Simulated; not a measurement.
`C=CCC=O` + `C=C[CH2][GeH]([F])[F]` → `C=C[CH2][Ge]([F])([F])[CH2]C=C` + `C=O`  (formal exchange of groups at a C–C bond)

Isolated molecules relaxed with PBE0-D4/def2-TZVP; ΔE leaves out vibrations. CBS: MP2 limit from def2 TZ/QZ plus the TZ coupled-cluster correction, frozen cores. This one scheme is used for every species. Functionals use def2-TZVPP. B3LYP here is the variant with VWN-RPA as its local correlation; programs differ in this. HSE06 is defined as in plane-wave codes. For Ge outer-core shells are correlated without core-valence functions, which leaves a few kJ/mol of doubt a bond. Scalar relativity is left out up to krypton. One conformer a species, not always the lowest.

`C=CCC=O`:

Z-matrix (Å, degrees):
```
C
C 1 1.489
C 1 1.504 2 114.7
H 1 1.096 2 111.8 3 123.5
H 1 1.102 2 111.1 3 -119.5
C 2 1.324 1 124.2 3 -130.5
H 2 1.086 1 116.0 3 48.9
O 3 1.199 1 125.1 2 -4.1
H 3 1.112 1 114.3 2 176.8
H 6 1.086 2 121.7 1 0.5
H 6 1.084 2 121.4 1 -179.7
```

`C=C[CH2][GeH]([F])[F]`:

Z-matrix (Å, degrees):
```
C
C 1 1.489
Ge 1 1.942 2 110.6
H 1 1.093 2 112.1 3 -118.1
H 1 1.093 2 111.9 3 119.9
C 2 1.327 1 124.8 3 -106.3
H 2 1.087 1 116.0 3 71.9
F 3 1.731 1 109.0 2 -173.8
F 3 1.731 1 107.9 2 -61.1
H 3 1.531 1 119.4 2 61.8
H 6 1.086 2 121.7 1 -1.8
H 6 1.083 2 121.3 1 178.8
```

`C=C[CH2][Ge]([F])([F])[CH2]C=C`:

Cartesian coordinates in Å:
```
C 1.023 0.382 2.940
C 0.059 0.305 2.032
C -0.270 1.366 1.040
Ge 0.576 1.018 -0.678
F 2.215 1.582 -0.580
F -0.146 2.071 -1.856
C 0.601 -0.777 -1.432
C -0.714 -1.457 -1.261
C -1.665 -1.520 -2.184
H 1.646 1.266 3.035
H 1.222 -0.437 3.620
H -0.535 -0.605 1.975
H 0.096 2.346 1.356
H -1.345 1.441 0.860
H 0.861 -0.652 -2.486
H 1.411 -1.321 -0.940
H -0.895 -1.911 -0.289
H -1.533 -1.081 -3.167
H -2.607 -2.016 -1.986
```

`C=O`:

Cartesian coordinates in Å:
```
C -0.003 0.003 -0.002
O 0.825 -0.752 0.415
H -0.574 0.678 0.668
H -0.248 0.071 -1.081
```

**Question.** Is it downhill or uphill in electronic energy at CCSD(T)/CBS, and by how much? (Estimate.)

**Answer.** The calculation gave: Downhill: ΔE = -13.1 kJ/mol.

**Question.** What do these levels give: B3LYP-D4, r2SCAN0-D4, HSE06-D4, BHLYP-D4, PBE, BHLYP? (Estimate.)

**Answer.** The calculation gave: B3LYP-D4 -9.8, r2SCAN0-D4 -5.0, HSE06-D4 -6.6, BHLYP-D4 -8.1, PBE -0.5, BHLYP 1.9 kJ/mol.

Largest T1 diagnostic among the species: 0.015.

At CCSD(T), def2-SVP lies +10.7 kJ/mol from the extrapolated value and def2-TZVPP −0.8 kJ/mol. In def2-TZVPP, CCSD(T) changes the Hartree–Fock value by −19.0 kJ/mol (the triples alone add −2.1 kJ/mol) and MP2 changes it by −22.0 kJ/mol.

Wall-clock times of runs on species here (4 to 19 atoms): HSE06-D4/def2-TZVPP single point, 0.45 s on 2 threads; r2SCAN0-D4/def2-TZVPP single point (4 runs), 0.7 to 4.3 s each on 2 to 4 threads, plus one NVIDIA H100 GPU for 2 of the runs; CCSD(T)/def2-SVP single point (4 runs), 0.3 to 3.2 s each on 2 to 4 threads, plus one NVIDIA H100 GPU for 2 of the runs; PBE0-D4/def2-TZVP vibrational analysis (3 runs), 4 s to 2.4 min each on 2 to 4 threads, plus one NVIDIA H100 GPU for one of the runs. They ran on AMD EPYC 7R13 or Intel Xeon 6975P-C (where recorded). Some hosts and some GPUs were shared, so the times are rough. The program was a development build.
